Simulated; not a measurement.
Results of a calculation; reference values are marked as such.
Sg III, configuration [Rn] 5f12 6d3 7s1 7p2 (not the ground configuration).

Code: a radial shooting solver on a logarithmic mesh with Libxc functionals. Model: scalar-relativistic Kohn-Sham, r2SCAN, spin-polarised, spherical densities, finite nucleus; open shells are filled with parallel spins first (spin-orbit coupling, left out, can overturn this in heavy ions); meta-GGA in the generalised Kohn-Sham scheme; Fermi nuclear charge, rms radius 5.97 fm (estimated from 0.836 A^(1/3) + 0.57 fm).

Energy parts (eV):
total: -1100851.49
kinetic: 1394826.61
electron-nucleus: -2874180.56
Hartree: 395162.54
exchange-correlation: -16660.09

Orbitals (lengths in bohr, moments of r in powers of bohr; <r^-3> diverges for s and p1/2):
orbital  occ.  eigenvalue (eV)  <r^-3>      <r^2>       <r^4>
1s up       1        -165911.5       -  0.0001702   8.802e-08
1s down     1        -165911.5       -  0.0001702   8.802e-08
2s up       1        -32962.75       -   0.002492  0.00001112
2s down     1        -32962.57       -   0.002492  0.00001112
2p up       3        -25698.21   89270   0.002455  0.00001218
2p down     3        -25698.04   89270   0.002455  0.00001218
3s up       1        -8740.179       -    0.01607   0.0003922
3s down     1        -8739.522       -    0.01607   0.0003921
3p up       3        -6779.407   22980    0.01853   0.0005381
3p down     3        -6778.676   22980    0.01853   0.0005381
3d up       5        -5441.433    2177    0.01570   0.0004281
3d down     5        -5440.789    2177    0.01570   0.0004281
4s up       1        -2451.612       -    0.07218    0.007419
4s down     1        -2451.189       -    0.07220    0.007421
4p up       3        -1813.877    6510    0.08850     0.01133
4p down     3        -1813.614    6507    0.08850     0.01133
4d up       5        -1301.625   577.6    0.09556     0.01386
4d down     5        -1301.265   577.4    0.09554     0.01384
4f up       7        -805.2881   134.5    0.08819     0.01324
4f down     7        -804.6306   134.5    0.08816     0.01322
5s up       1        -627.9126       -     0.2874      0.1146
5s down     1        -625.9728       -     0.2870      0.1143
5p up       3        -420.6443    1752     0.3757      0.1990
5p down     3        -418.2834    1757     0.3753      0.1986
5d up       5        -238.4994   135.6     0.4901      0.3546
5d down     5        -235.9469   135.9     0.4896      0.3540
5f up       7         -69.5706   21.15     0.8048       1.132
5f down     5         -66.8246   21.27     0.7981       1.103
6s up       1        -128.2603       -      1.257       2.228
6s down     1        -125.6822       -      1.249       2.192
6p up       3         -74.2734   328.1      1.923       5.378
6p down     3         -71.1325   336.6      1.877       5.062
6d up       3         -30.3276   15.56      3.794       22.69
6d down     0         -25.7060   16.90      3.636       21.08
7s up       1         -28.9039       -      6.657       62.79
7s down     0         -22.8300       -      6.922       69.82
7p up       2         -17.5946   53.47      10.90       168.7

The highest occupied level is 7p up at -17.595 eV. The configuration is held as typed, so some empty levels lie below it. The electron density at the nucleus is 2.34e+07 e/bohr^3 (large components only). Summed over all electrons, <r^2> = 74.29 bohr^2, which gives a Langevin (diamagnetic) susceptibility term of -58.8 x 10^-6 cm^3/mol.

The calculation behind this took 0.44 s on one thread (processor not recorded).
